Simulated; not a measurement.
A set of 12 reactions (ligand exchange), with CCSD(T)/CBS values in kJ/mol:

```csv
reaction,ΔE
`O[AsH][GeH3]` + HBr → `[GeH3][Br]` + `O[AsH2]`,-45.4
`BO[SiH3]` + H₂S → `[SiH3]S` + `BO`,26.5
`[SiH3][CH2][SnH2][SH]` + NH₃ → `[NH2][SnH2][CH2][SiH3]` + H₂S,72.3
`O[Si@H](F)N[Si@H](O)Cl` + `[SH][GeH3]` → `O[SiH](F)[S][GeH3]` + `N[SiH](O)Cl`,14.6
`[F][GeH2][C](F)(F)F` + `BO` → `B[O][GeH2][F]` + `FC(F)F`,-85.4
`NBC(N)[SiH3]` + `[SH][SnH3]` → `[SiH3][S][SnH3]` + `NBCN`,-63.8
`N[BH][SbH2]` + H₂S → `NBS` + `[SbH3]`,-55.4
`CC[Si](N)(O)Cl` + NH₃ → `CC[Si](N)(N)Cl` + H₂O,42.6
`[F][Ga]([SH])[Cl]` + HBr → `[F][Ga]([Cl])[Br]` + H₂S,-27.3
`N#[C][GaH][OH]` + `[NH2][InH2]` → `[OH][GaH][NH][InH2]` + `C#N`,-16.3
`O[SiH2]N[SiH](O)O` + HI → `O[SiH2]I` + `N[SiH](O)O`,-12.4
`[F][Al]([SiH3])[Cl]` + HCl → `[F][Al]([Cl])[Cl]` + SiH₄,-142.9
```

Isolated molecules relaxed with PBE0-D4/def2-TZVP; ΔE leaves out vibrations. CCSD(T)/CBS is the MP2 limit (def2-TZVPP, def2-QZVPP) plus CCSD(T) − MP2 in def2-TZVPP, frozen cores. This one scheme is used for every species. Functionals use def2-TZVPP. B3LYP here is the variant with VWN-RPA as its local correlation; programs differ in this. def2 core potentials past Kr. For As, Br, Ga, Ge, I, In, Sb, Sn outer-core shells are correlated without core-valence functions, which leaves a few kJ/mol of doubt a bond. Scalar relativity is left out up to krypton. One conformer a species, not always the lowest.

(1) Give the mean, mean absolute and largest difference (level minus CCSD(T)/CBS, kJ/mol) for: PBE-D4, PBE0-D4, B3LYP-D4, ωB97X-V, ωB97M-V, r2SCAN, PBE0, B3LYP, SCS-MP2/def2-TZVPP, CCSD/def2-TZVPP, SCS-MP2/def2-QZVPP, HF/CBS(def2), MP2/CBS(def2), CCSD/CBS(def2). (Best estimate.)

The largest T1 diagnostic in the set is 0.016, for `[NH2][InH2]` (customary mark 0.02).

CCSD(T)/CBS is a level of theory with its own doubt, and the functionals carry their triple-zeta basis error, so these figures describe this set and don't rank the functionals.

## Answers

(1) The calculation gave: 
| level | mean | mean absolute | largest |
| --- | --- | --- | --- |
| PBE-D4 | 2.7 | 8.3 | 20.0 |
| PBE0-D4 | 1.1 | 5.5 | 12.5 |
| B3LYP-D4 | 2.1 | 3.5 | -7.8 |
| ωB97X-V | 0.7 | 3.8 | 10.6 |
| ωB97M-V | 1.2 | 4.1 | 11.4 |
| r2SCAN | 0.2 | 3.8 | -11.7 |
| PBE0 | 0.4 | 5.9 | 12.4 |
| B3LYP | 1.1 | 4.1 | 12.2 |
| SCS-MP2/def2-TZVPP | -1.5 | 4.6 | -10.5 |
| CCSD/def2-TZVPP | 0.8 | 4.5 | 8.5 |
| SCS-MP2/def2-QZVPP | -2.2 | 3.5 | -10.3 |
| HF/CBS(def2) | -4.2 | 13.3 | -25.2 |
| MP2/CBS(def2) | -2.9 | 3.7 | -10.7 |
| CCSD/CBS(def2) | -0.3 | 1.5 | 2.8 |

Wall times of runs on species here (2 to 15 atoms): PBE-D4/def2-TZVPP single point (42 runs), 0.2 to 14 s each on 2 to 4 threads, plus one NVIDIA H100 GPU for 3 of the runs; B97M-V/def2-TZVPP single point (36 runs), 0.55 to 75 s each on 2 to 4 threads; CCSD(T)/def2-TZVPP single point (42 runs), 0.25 s to 6 min each on 2 to 4 threads, plus one NVIDIA H100 GPU for 6 of the runs; PBE0-D4/def2-TZVP vibrational analysis (36 runs), 0.8 s to 3 min each on 2 to 4 threads, plus one NVIDIA H100 GPU for one of the runs. They ran on various AMD EPYC, Arm Neoverse and Intel Xeon processors (where recorded). Some hosts and some GPUs were shared, and the program was a development build.
